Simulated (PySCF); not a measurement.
C₂H₉AlO₂ (SMILES COC.[OH][AlH2]), singlet, geometry from GFN2-xTB (such geometries of metal compounds can be far from the true shape); CASSCF(6,4)/STO-3G (PySCF).

The PySCF input:
```python
from pyscf import gto, scf, mcscf
import numpy

mol = gto.Mole()
mol.atom = '''
    Al   -0.693866    0.686740    0.753961
    H    -0.106256    0.337962    2.152483
    H    -2.131028    0.185878    0.427621
    O    -0.191405    2.088970    0.040497
    H     0.020229    2.951840   -0.284015
    C     1.161084   -0.583313   -1.311535
    O     0.253135   -0.658485   -0.239089
    C    -0.017743   -1.968619    0.194405
    H     0.772242   -1.110936   -2.188229
    H     1.278412    0.473055   -1.542405
    H     2.129930   -1.008957   -1.031642
    H     0.893783   -2.458537    0.548961
    H    -0.465587   -2.560642   -0.609059
    H    -0.725351   -1.869568    1.016314
'''
mol.basis = 'sto-3g'
mol.charge = 0
mol.spin = 0
mol.verbose = 4
mol.build()

mf = scf.RHF(mol)
mf.kernel()
mc = mcscf.CASSCF(mf, 4, 6)
mc.fix_spin_(ss=0.0)
mc.kernel()
occ = numpy.linalg.eigvalsh(mc.fcisolver.make_rdm1(mc.ci, mc.ncas, mc.nelecas))[::-1]
ss = mc.fcisolver.spin_square(mc.ci, mc.ncas, mc.nelecas)[0]
print('natural occupations', occ.round(4), ' <S^2>', round(ss, 4))
```

Output, abridged:

```
PySCF version 2.14.0

[INPUT] verbose = 4
[INPUT] num. atoms = 14
[INPUT] num. electrons = 50
[INPUT] charge = 0
[INPUT] spin (= nelec alpha-beta = 2S) = 0
[INPUT] symmetry False subgroup None
[INPUT] Mole.unit = angstrom
[INPUT] Symbol           X                Y                Z      unit          X                Y                Z       unit  Magmom
[...]
nuclear repulsion = 251.02336312298
number of shells = 26
number of NR pGTOs = 114
number of NR cGTOs = 38
basis = sto-3g
ecp = {}

******** <class 'pyscf.scf.hf.RHF'> ********
method = RHF
initial guess = minao
damping factor = 0
level_shift factor = 0
DIIS = <class 'pyscf.scf.diis.CDIIS'>
diis_start_cycle = 1
diis_space = 8
diis_damp = 0
SCF conv_tol = 1e-09
SCF conv_tol_grad = None
SCF max_cycles = 50
direct_scf = True
direct_scf_tol = 1e-13
Set gradient conv threshold to 3.16228e-05
Initial guess from minao.
init E= -467.170897154112
[...]
cycle= 1 E= -466.632126777997  delta_E= 0.539  |g|= 0.578  |ddm|=  4.1
[...]
cycle= 2 E= -466.750446587871  delta_E= -0.118  |g|= 0.132  |ddm|= 0.924
[...]
cycle= 3 E= -466.756219492223  delta_E= -0.00577  |g|= 0.0266  |ddm|= 0.194
[...]
cycle= 4 E= -466.75658005798  delta_E= -0.000361  |g|= 0.00405  |ddm|= 0.0537
[...]
cycle= 5 E= -466.756586972855  delta_E= -6.91e-06  |g|= 0.000828  |ddm|= 0.00732
[...]
cycle= 6 E= -466.756587360816  delta_E= -3.88e-07  |g|= 0.000135  |ddm|= 0.00177
[...]
cycle= 7 E= -466.756587371144  delta_E= -1.03e-08  |g|= 2.06e-05  |ddm|= 0.000306
[...]
cycle= 8 E= -466.75658737138  delta_E= -2.36e-10  |g|= 2.92e-06  |ddm|= 4.61e-05
[...]
Extra cycle  E= -466.756587371383  delta_E= -2.96e-12  |g|= 1.06e-06  |ddm|= 5.33e-06
converged SCF energy = -466.756587371383

******** <class 'pyscf.mcscf.mc1step.CASSCF'> ********
CAS (3e+3e, 4o), ncore = 22, nvir = 12
max_cycle_macro = 50
max_cycle_micro = 4
conv_tol = 1e-07
conv_tol_grad = None
orbital rotation max_stepsize = 0.02
orbital rotation threshold for CI restart = 0.01
augmented hessian ah_max_cycle = 30
augmented hessian ah_conv_tol = 1e-12
augmented hessian ah_linear dependence = 1e-14
augmented hessian ah_level shift = 1e-08
augmented hessian ah_start_tol = 2.5
augmented hessian ah_start_cycle = 3
augmented hessian ah_grad_trust_region = 3
kf_trust_region = 3
kf_interval = 4
ci_response_space = 4
ci_grad_trust_region = 3
with_dep4 0
natorb = False
canonicalization = True
sorting_mo_energy = False
ao2mo_level = 2
internal_rotation = False
******** <class 'pyscf.fci.addons.SpinPenaltyFCISolver'> ********
max. cycles = 50
conv_tol = 1e-08
davidson only = True
linear dependence = 1e-12
level shift = 0.001
max iter space = 12
nroots = 1
pspace_size = 400
spin = None
CASCI E = -466.756748335355  S^2 = 0.0000000
Set conv_tol_grad to 0.000316228
macro iter   1 ( 12 JK    3 micro), CASSCF E = -466.756828808885  dE = -8.04735301e-05  S^2 = 0.0000000
               |grad[o]|=0.000634  |grad[c]|=0.00288  |ddm|=0.000164  |maxRot[o]|=0.0779
macro iter   2 ( 21 JK    4 micro), CASSCF E = -466.758048887152  dE = -1.22007827e-03  S^2 = 0.0000000
               |grad[o]|=0.000759  |grad[c]|=0.00855  |ddm|=0.00458  |maxRot[o]|=0.311
macro iter   3 ( 21 JK    4 micro), CASSCF E = -466.761835212684  dE = -3.78632553e-03  S^2 = 0.0000000
               |grad[o]|=0.00469  |grad[c]|=0.0103  |ddm|=0.015  |maxRot[o]|=0.309
macro iter   4 ( 21 JK    4 micro), CASSCF E = -466.763137870431  dE = -1.30265775e-03  S^2 = 0.0000000
               |grad[o]|=0.00905  |grad[c]|=0.00705  |ddm|=0.0242  |maxRot[o]|=0.181
macro iter   5 ( 21 JK    4 micro), CASSCF E = -466.763486125448  dE = -3.48255018e-04  S^2 = 0.0000000
               |grad[o]|=0.0062  |grad[c]|=0.00826  |ddm|=0.00258  |maxRot[o]|=0.0464
macro iter   6 ( 21 JK    4 micro), CASSCF E = -466.763689169671  dE = -2.03044223e-04  S^2 = 0.0000000
               |grad[o]|=0.00488  |grad[c]|=0.00687  |ddm|=0.00196  |maxRot[o]|=0.0661
[...]
macro iter  32 (  7 JK    2 micro), CASSCF E = -466.771504369433  dE = -9.28526100e-06  S^2 = 0.0000000
               |grad[o]|=0.000809  |grad[c]|=0.00366  |ddm|=0.000281  |maxRot[o]|=0.0689
macro iter  33 (  7 JK    2 micro), CASSCF E = -466.771516539051  dE = -1.21696174e-05  S^2 = 0.0000000
               |grad[o]|=0.000807  |grad[c]|=0.00112  |ddm|=0.000109  |maxRot[o]|=0.0698
macro iter  34 (  7 JK    2 micro), CASSCF E = -466.771530584614  dE = -1.40455636e-05  S^2 = 0.0000000
               |grad[o]|=0.000721  |grad[c]|=0.00547  |ddm|=8.91e-05  |maxRot[o]|=0.0697
macro iter  35 (  7 JK    2 micro), CASSCF E = -466.771547300630  dE = -1.67160154e-05  S^2 = 0.0000000
               |grad[o]|=0.000781  |grad[c]|=0.00839  |ddm|=0.000503  |maxRot[o]|=0.0697
macro iter  36 (  7 JK    2 micro), CASSCF E = -466.771564756646  dE = -1.74560165e-05  S^2 = 0.0000000
               |grad[o]|=0.000668  |grad[c]|=0.00761  |ddm|=0.00163  |maxRot[o]|=0.069
macro iter  37 (  7 JK    2 micro), CASSCF E = -466.771581915987  dE = -1.71593410e-05  S^2 = 0.0000000
               |grad[o]|=0.000721  |grad[c]|=0.00288  |ddm|=0.00306  |maxRot[o]|=0.0697
macro iter  38 (  7 JK    2 micro), CASSCF E = -466.771596552205  dE = -1.46362177e-05  S^2 = 0.0000000
               |grad[o]|=0.000585  |grad[c]|=0.00133  |ddm|=0.00424  |maxRot[o]|=0.0697
macro iter  39 (  7 JK    2 micro), CASSCF E = -466.771607301297  dE = -1.07490920e-05  S^2 = 0.0000000
               |grad[o]|=0.000623  |grad[c]|=0.00415  |ddm|=0.00531  |maxRot[o]|=0.0697
macro iter  40 (  7 JK    2 micro), CASSCF E = -466.771611520735  dE = -4.21943776e-06  S^2 = 0.0000000
               |grad[o]|=0.0003  |grad[c]|=0.00386  |ddm|=0.00442  |maxRot[o]|=0.0607
macro iter  41 (  6 JK    2 micro), CASSCF E = -466.771613171535  dE = -1.65080047e-06  S^2 = 0.0000000
               |grad[o]|=0.000686  |grad[c]|=0.00294  |ddm|=0.000385  |maxRot[o]|=0.0348
macro iter  42 ( 12 JK    3 micro), CASSCF E = -466.771605651146  dE =  7.52038892e-06  S^2 = 0.0000000
               |grad[o]|=0.00025  |grad[c]|=0.00693  |ddm|=0.0005  |maxRot[o]|=0.0612
macro iter  43 ( 17 JK    4 micro), CASSCF E = -466.771602734131  dE =  2.91701491e-06  S^2 = 0.0000000
               |grad[o]|=0.00113  |grad[c]|=0.000795  |ddm|=0.000454  |maxRot[o]|=0.0291
macro iter  44 ( 24 JK    4 micro), CASSCF E = -466.771603667529  dE = -9.33397757e-07  S^2 = 0.0000000
               |grad[o]|=0.000489  |grad[c]|=0.000133  |ddm|=2.85e-05  |maxRot[o]|=0.00448
macro iter  45 (  7 JK    2 micro), CASSCF E = -466.771607705607  dE = -4.03807763e-06  S^2 = 0.0000000
               |grad[o]|=0.000319  |grad[c]|=0.000416  |ddm|=0.000298  |maxRot[o]|=0.021
macro iter  46 (  7 JK    2 micro), CASSCF E = -466.771612257126  dE = -4.55151945e-06  S^2 = 0.0000000
               |grad[o]|=0.000269  |grad[c]|=0.000426  |ddm|=0.00108  |maxRot[o]|=0.0383
macro iter  47 (  4 JK    1 micro), CASSCF E = -466.771612659582  dE = -4.02455953e-07  S^2 = 0.0000000
               |grad[o]|=9.05e-05  |grad[c]|=0.000439  |ddm|=5.57e-05  |maxRot[o]|=0.0145
macro iter  48 (  7 JK    2 micro), CASSCF E = -466.771613485699  dE = -8.26117116e-07  S^2 = 0.0000000
               |grad[o]|=0.000292  |grad[c]|=0.00297  |ddm|=3.61e-05  |maxRot[o]|=0.0294
macro iter  49 ( 12 JK    3 micro), CASSCF E = -466.771609700515  dE =  3.78518422e-06  S^2 = 0.0000000
               |grad[o]|=0.000178  |grad[c]|=0.00669  |ddm|=0.0045  |maxRot[o]|=0.0724
macro iter  50 (  7 JK    2 micro), CASSCF E = -466.771611974880  dE = -2.27436493e-06  S^2 = 0.0000000
               |grad[o]|=0.000775  |grad[c]|=0.000222  |ddm|=0.000378  |maxRot[o]|=0.0195
1-step CASSCF not converged,  50 macro (600 JK 138 micro) steps
CASSCF canonicalization
Density matrix diagonal elements [1.989864   1.99521103 1.99196964 0.02295533]
CASSCF energy = -466.771611974880
CASCI E = -466.771611974880  E(CI) = -15.3677036146187  S^2 = 0.0000000
natural occupations [1.9999 1.9997 1.9775 0.0228]  <S^2> 0.0
```

Convergence was not reached.
